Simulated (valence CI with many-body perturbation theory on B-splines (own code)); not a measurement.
# Missing levels of Ds XCV

Calculated by configuration interaction combined with many-body perturbation theory (CI+MBPT): six valence electrons over a frozen Dirac-Fock core [Ne], radial functions for each j: 9 s, 9 p, 8 d, 6 f, 3 g, 1 h, with the one-electron correlation potential Σ1, the two-electron term Σ2, the three-electron term Σ3, Breit, model QED; selected CI, second order for the rest, scaled by the run's own slope (own B-spline code, finite nucleus).

The last digits are not significant, and no measured levels were compared; by estimate large intervals hold to a few tenths of a per cent, small ones and those within an open d or f shell to about a per cent. Among the levels kept, up to 1600 cm⁻¹ of a level comes from second order outside the variational space, and about a tenth of that is noise between levels of different J, which matters for small intervals.

```
                         Level   E (Ry)
    (3s^2 3p1/2^2 3p3/2^2) J=2    0.000
    (3s^2 3p1/2^2 3p3/2^2) J=0    2.465
(3s^2 3p1/2^2 3p3/2 3d3/2) J=2   29.137
(3s^2 3p1/2^2 3p3/2 3d3/2) J=3        ?
(3s^2 3p1/2^2 3p3/2 3d3/2) J=1        ?
(3s^2 3p1/2^2 3p3/2 3d3/2) J=0   30.350
    (3s^2 3p1/2^2 3d3/2^2) J=2        ?
    (3s^2 3p1/2^2 3d3/2^2) J=0        ?
(3s^2 3p1/2^2 3p3/2 3d5/2) J=4        ?
(3s^2 3p1/2^2 3p3/2 3d5/2) J=2   67.156
(3s^2 3p1/2^2 3p3/2 3d5/2) J=3   69.181
(3s^2 3p1/2^2 3p3/2 3d5/2) J=1   70.691
(3s^2 3p1/2^2 3d3/2 3d5/2) J=3        ?
(3s^2 3p1/2^2 3d3/2 3d5/2) J=2   98.468
(3s^2 3p1/2^2 3d3/2 3d5/2) J=4   98.832
(3s^2 3p1/2^2 3d3/2 3d5/2) J=1   99.281
    (3s^2 3p1/2^2 3d5/2^2) J=4  135.717
    (3s^2 3p1/2^2 3d5/2^2) J=2  136.999
    (3s^2 3p1/2^2 3d5/2^2) J=0  140.150
      (3s^2 3p1/2 3p3/2^3) J=1  195.887
```

Levels are named by their leading jj configuration (3d3/2^4 stands for four electrons in 3d with j = 3/2), which in mixed levels can hold well under half, so a name can repeat and another be missing.

(1) The levels stand in rising order. What does the calculation give for the missing energies?

Answers

(1) (3s^2 3p1/2^2 3p3/2 3d3/2) J=3 30.195; (3s^2 3p1/2^2 3p3/2 3d3/2) J=1 30.285; (3s^2 3p1/2^2 3d3/2^2) J=2 59.565; (3s^2 3p1/2^2 3d3/2^2) J=0 62.838; (3s^2 3p1/2^2 3p3/2 3d5/2) J=4 65.952; (3s^2 3p1/2^2 3d3/2 3d5/2) J=3 97.156.

The run behind this took 6.9 min on one thread of Intel Xeon at 2.3 GHz. The host was shared, so the time is rough.
